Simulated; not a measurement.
Input:

Input:
```yaml
crystal:
  periodic: [false, false, false]
  atoms:
    - {symbol: B, position_ang: [-1.03929903, -1.88543556, 0.43995818]}
    - {symbol: H, position_ang: [-1.94445218, -1.63127486, -0.36109026]}
    - {symbol: I, position_ang: [0.13473485, 0.20865005, -0.03469246]}
basis:
  gaussian:
    orbitals: def2-TZVP
hamiltonian:
  xc: b3lyp
  dispersion: d3bj
total_charge: -1
phonons: {temperatures: {t_min: 298.15, t_max: 298.15, t_step: 100}}
```

Task: Predict the final energy.

Result: -323.23859 Eh (B3LYP-D3(BJ)/def2-TZVP). The basis has 87 functions.
